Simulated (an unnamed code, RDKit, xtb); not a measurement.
System: dimethylsilane, C2H8Si, charge 0, multiplicity 1. SMILES: C[SiH2]C

Atoms: Si1, C2, C3, H4, H5, H6, H7, H8, H9, H10, H11. Bonds: Si1-C2, Si1-C3, Si1-H4, Si1-H5, C2-H6, C2-H7, C2-H8, C3-H9, C3-H10, C3-H11.

Optimised bond lengths (Å) and angles (degrees) at several levels: GFN-FF with xtb; MMFF94 with RDKit; SVWN5/def2-TZVP with the unnamed code; r2SCAN/def2-TZVP with the unnamed code; B3LYP-D3(BJ)/def2-TZVP with the unnamed code; wB97X-V/def2-TZVP with the unnamed code; MP2/def2-TZVP with the unnamed code.

| coordinate | GFN-FF | MMFF94 | SVWN5/def2-TZVP | r2SCAN/def2-TZVP | B3LYP-D3(BJ)/def2-TZVP | wB97X-V/def2-TZVP | MP2/def2-TZVP |
|---|---|---|---|---|---|---|---|
| Si1-C2 | 1.875 | 1.850 | … | 1.872 | 1.877 | 1.875 | 1.875 |
| Si1-H4 | 1.465 | 1.485 | … | 1.490 | 1.486 | 1.490 | 1.483 |
| C2-H6 | 1.087 | 1.094 | … | 1.093 | 1.092 | 1.094 | 1.092 |
| C2-Si1-C3 | 113.0 | 111.8 | 111.3 | 111.3 | 111.2 | 111.2 | 111.1 |
| C2-Si1-H4 | 109.6 | 109.4 | 109.6 | 109.5 | 109.5 | 109.5 | 109.5 |

Problem. Complete the blanks.

Solution. 
- Si1-C2, SVWN5/def2-TZVP: 1.859
- Si1-H4, SVWN5/def2-TZVP: 1.500
- C2-H6, SVWN5/def2-TZVP: 1.102
